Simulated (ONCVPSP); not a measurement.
**Building the ONCV potential for selenium (Se) (revPBE, scalar-relativistic).**

```json
{
  "Element": "selenium (Se)",
  "Generator": "ONCVPSP 4.0.1",
  "Type": "optimised norm-conserving Vanderbilt (ONCV)",
  "Functional": "revPBE",
  "Relativity": "scalar-relativistic",
  "Frozen core": "[Ar]",
  "Valence charge": "16",
  "Reference configuration": "3d10 4s1.5 4p4.5",
  "Partial waves": "4s: rc 1.60 bohr, ncon 3, nbas 7, qcut 4.7 1/bohr, 2 projectors, debl 3.1 Ha; 4p: rc 1.40 bohr, ncon 4, nbas 9, qcut 5.8 1/bohr, 2 projectors, debl 2 Ha; 3d: rc 0.70 bohr, ncon 4, nbas 9, qcut 19.2 1/bohr, 2 projectors, debl 3.2 Ha",
  "Local potential": "polynomial inside 0.65 bohr (lpopt 4, dvloc0 1 Ha)",
  "Core correction": "Teter function fitted to the true core (icmod 2), fcfact 0.45"
}
```

**Question.** Does the generator finish with these settings?

**Answer.** Yes, a potential is produced and its reference levels are reproduced.

**Question.** Estimate the cutoffs (Ha) at which the residual kinetic energy of the hardest occupied pseudo-wave falls to 1 and 0.1 mHa per electron.

**Answer.** 169 Ha and 292 Ha.

**Question.** What does a ghost test show?

**Answer.** Ghosts flagged at negative energy: s at -107.5 eV; GHOST(+) flagged for p at 85.2 eV. A true bound ghost makes a file unfit for plane-wave use.

**Question.** Which valence shell sets the plane-wave cutoff?

**Answer.** 3d: 169 Ha for 1 mHa per electron, against 10 Ha for 4p.

**Question.** Tests: 3d10 4s2 4p4; 3d10 4s2 4p3; 3d10 4s2 4p2; 3d9 4s2 4p4. Which has the largest error in its energy relative to the reference configuration, and how large is it?

**Answer.** 3d9 4s2 4p4, with -667 meV (all-electron minus pseudo) on +58.63 eV.

Timing: the ONCVPSP run behind this took 5.9 s of wall time on one thread (processor not recorded).
